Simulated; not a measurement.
`O[SiH]1OC[SiH2]1` + `[F][Sb]([SiH3])[SiH3]` → `[SiH3][SiH]1OC[SiH2]1` + `[OH][Sb]([F])[SiH3]` at 700 K and 1 bar (redistribution).

Calculated with an electronic-structure code (gas phase, PBE0-D4/def2-TZVP geometries, no zero-point term in ΔE). CCSD(T)/CBS is the MP2 limit (def2-TZVPP, def2-QZVPP) plus CCSD(T) − MP2 in def2-TZVPP, frozen cores. def2 core potentials past Kr. For Sb outer-core shells are correlated without core-valence functions, which leaves a few kJ/mol of doubt a bond. Each species was taken in one conformer, which may not be the lowest.

| species | CCSD(T)/CBS energy (Eh) | H − E (kJ/mol) | S (J/(mol·K)) |
| --- | --- | --- | --- |
| `O[SiH]1OC[SiH2]1` | -770.22036 | 271.8 | 471.0 |
| `[F][Sb]([SiH3])[SiH3]` | -921.59420 | 222.2 | 531.5 |
| `[SiH3][SiH]1OC[SiH2]1` | -985.26385 | 314.6 | 531.1 |
| `[OH][Sb]([F])[SiH3]` | -706.50690 | 177.8 | 469.5 |

H − E and S are ideal-gas, rigid-rotor, harmonic terms from PBE0-D4/def2-TZVP, for one conformer and one mirror image of each species. 1 Eh = 2625.50 kJ/mol, R = 8.31446 J/(mol·K).

**Question.** By hand: ΔE, ΔH, ΔS and ΔG.

**Answer.** ΔE = (-985.26385) + (-706.50690) − (-770.22036) − (-921.59420) = 0.04381 Eh = 115.0 kJ/mol. Δ(H − E) = 314.6 + 177.8 − 271.8 − 222.2 = -1.6, so ΔH = 113.4 kJ/mol. ΔS = 531.1 + 469.5 − 471.0 − 531.5 = -1.9 J/(mol·K). ΔG = 113.4 − 700 × (-1.9)/1000 = 114.7 kJ/mol.

**Question.** By hand: the equilibrium constant, and the temperature at which ΔG would vanish if ΔH and ΔS stayed fixed.

**Answer.** log₁₀ K = −ΔG/(RT ln 10) = -8.6. ΔH and −TΔS have one sign here, so there is no such temperature. One of them is within its doubt of zero, so this could turn.

The number of gas molecules stays the same, so ΔS is small and ΔH decides. A doubt of 5 kJ/mol in ΔE shifts log₁₀ K by 0.4 here. Other conformers and mirror images would add mixing entropy, several J/(mol·K) or more a flexible species. Modes under 60 cm⁻¹, often nearly free rotors, make the harmonic entropy too high. These are equilibria of isolated gas molecules and say nothing of rates. Largest T1 diagnostic: 0.015 (customary marks: 0.02 for closed shells, 0.045 for open ones).

Wall times of runs on species here (8 to 13 atoms): PBE0-D4/def2-TZVPP single point (4 runs), 1.9 to 6.5 s each on 2 to 4 threads; MP2/def2-QZVPP single point (4 runs), 9 to 34 s each on 2 to 4 threads, plus one NVIDIA H100 GPU for one of the runs; PBE0-D4/def2-TZVP relaxation (4 runs), 17 to 51 s each on 2 to 4 threads; CCSD(T)/def2-TZVPP single point (4 runs), 9 s to 4.7 min each on 2 to 4 threads, plus one NVIDIA H100 GPU for one of the runs; PBE0-D4/def2-TZVP vibrational analysis (4 runs), 85 s to 6 min each on 2 to 4 threads. They ran on various Arm Neoverse and Intel Xeon processors (where recorded). Some hosts and some GPUs were shared with other jobs. The program was a development build.
